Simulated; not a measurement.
Og, configuration [Rn] 5f14 6d10 7s2 7p6 (a chosen configuration; the ground configuration is not known). Method: non-relativistic Kohn-Sham, B86b exchange with PBE correlation, spin-unpolarised, spherical densities, point nucleus; relativity is left out, which matters for an element this heavy; computed with a radial shooting solver on a logarithmic mesh with Libxc functionals.

Unscreened Slater integrals over Kohn-Sham orbitals (eV).

integral,value
"F0(7p,7p)",8.7727
"F2(7p,7p)",4.7974
"F0(7p,7s)",9.4546
"G1(7p,7s)",6.3419
"F0(7p,6d)",10.822
"F2(7p,6d)",3.3781
"G1(7p,6d)",0.91117
"G3(7p,6d)",0.86812
"F0(7p,6p)",11.002
"F2(7p,6p)",2.8521
"G0(7p,6p)",0.41568
"G2(7p,6p)",0.59325
"F0(7s,7s)",10.372
"F0(7s,6d)",12.450
"G2(7s,6d)",1.5882
"F0(7s,6p)",12.723
"G1(7s,6p)",0.82432
"F0(6d,6d)",19.347
"F2(6d,6d)",10.522
"F4(6d,6d)",7.2076
"F0(6d,6p)",20.751
"F2(6d,6p)",11.119
"G1(6d,6p)",13.786
"G3(6d,6p)",8.7746
"F0(6p,6p)",22.609
"F2(6p,6p)",12.480

Run time: the calculation behind this took 0.15 s (wall time) on one thread (processor not recorded).
